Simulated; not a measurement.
Rf2+, configuration [Rn] 5f14 7s2 (the NIST ground configuration). Calculated with a radial shooting solver on a logarithmic mesh with Libxc functionals: non-relativistic Kohn-Sham, PBEsol, spin-polarised, spherical densities, point nucleus; relativity is left out, which matters for an element this heavy.

Normalised radial functions P(r) = r R(r), r in bohr:

r,6s
0.0005655,0.0222
0.0009066,0.0343
0.001453,0.0519
0.002349,0.0759
0.003766,0.1033
0.006037,0.1247
0.009757,0.1164
0.01564,0.0434
0.02508,-0.1014
0.04053,-0.2037
0.06497,-0.0278
0.1042,0.2770
0.1683,-0.0357
0.2699,-0.3623
0.4327,0.4204
0.6992,0.1163
1.121,-0.9746
1.797,-0.6955
2.904,-0.1218
4.656,-0.0043
7.465,0.0000

6s: eigenvalue -68.394 eV, 5 radial nodes at r = 0.0184, 0.0675, 0.164, 0.347, 0.730 bohr, <r> = 1.39 bohr, 90 % of the charge inside 1.97 bohr.

The calculation behind this took 0.27 s (wall time) on one thread of Arm Neoverse V2. The host was shared, so the time is rough.
